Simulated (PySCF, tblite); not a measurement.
Isomers of C3H4ClO2Si (doublet state), one GFN2-xTB conformer each. Single-point energies are computed at B3LYP/pcH-1 (PySCF, gas phase, no added dispersion term), electronic only. GFN2-xTB treats the open shell by occupation alone, and not every SCF solution was tested for stability.

```tsv
SMILES	GFN2-xTB relative energy (kcal/mol)
ClC1=[C]O[SiH2]OC1	28.9
ClC1=CO[SiH2]O[CH]1	0.0
ClC1=CO[SiH]OC1	16.6
```

Conformers: `[Cl:1][C:2]1=[C:3][O:4][SiH2:5][O:6][CH2:7]1` (doublet state) with C2–C3–O4–Si5 4°, C3–O4–Si5–O6 2°, O4–Si5–O6–C7 -15°, Si5–O6–C7–C2 19°; `[Cl:1][C:2]1=[CH:3][O:4][SiH:5][O:6][CH2:7]1` (doublet state) with C2–C3–O4–Si5 -12°, C3–O4–Si5–O6 0°, O4–Si5–O6–C7 23°, Si5–O6–C7–C2 -34°.

What does B3LYP/pcH-1 give for the same structures?

```tsv
SMILES	B3LYP/pcH-1 E (Eh)	B3LYP/pcH-1 (kcal/mol)	GFN2-xTB (kcal/mol)	point group
ClC1=CO[SiH2]O[CH]1	-1016.89357	0.0	0.0	C2v
ClC1=CO[SiH]OC1	-1016.87680	10.5	16.6	C1
ClC1=[C]O[SiH2]OC1	-1016.84351	31.4	28.9	near Cs
```

Both levels put the same isomer lowest; measured from each level's own lowest isomer, the values differ by up to 6.1 kcal/mol (ClC1=CO[SiH]OC1: 16.6 against 10.5). 

What happens when harmonic zero-point energies from GFN2-xTB frequencies are added?

```tsv
SMILES	ZPE (kcal/mol)	electronic (kcal/mol)	with ZPE (kcal/mol)
ClC1=CO[SiH2]O[CH]1	39.0	0.0	0.0
ClC1=CO[SiH]OC1	41.6	10.5	13.1
ClC1=[C]O[SiH2]OC1	39.4	31.4	31.8
```

The zero-point energies span 2.6 kcal/mol. The order is unchanged.

Wall time of the runs with 11 atoms in the input: PySCF (3 runs), 59 to 88 s each. They ran on one thread of Arm Neoverse N1 or Arm Neoverse V1. Each time covers all that its run computed. The hosts were shared, so the times are rough.
